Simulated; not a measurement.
Task: Species: Pu93+. Configuration: 1s1. Method: scalar-relativistic Kohn-Sham, PBEsol, spin-polarised, spherical densities, finite nucleus; open shells are filled with parallel spins first (spin-orbit coupling, left out, can overturn this in heavy ions); Fermi nuclear charge, rms radius 5.8948 fm; computed with a radial shooting solver on a logarithmic mesh with Libxc functionals. Some entries of the table are withheld. Estimate them.

orbital,occ.,eigenvalue (hartree),<r^2> (bohr^2),<1/r> (bohr^-1)
1s up,1,-5077.205,(1),(2)
2s up,0,-1306.996,0.003312,(3)
2p up,0,-1165.668,0.002876,26.38

Result: 
(1) 1s up <r^2> (bohr^2): 0.0002412
(2) 1s up <1/r> (bohr^-1): 128.5
(3) 2s up <1/r> (bohr^-1): 31.86

The calculation behind this took 0.03 s of wall time on one thread (processor not recorded).
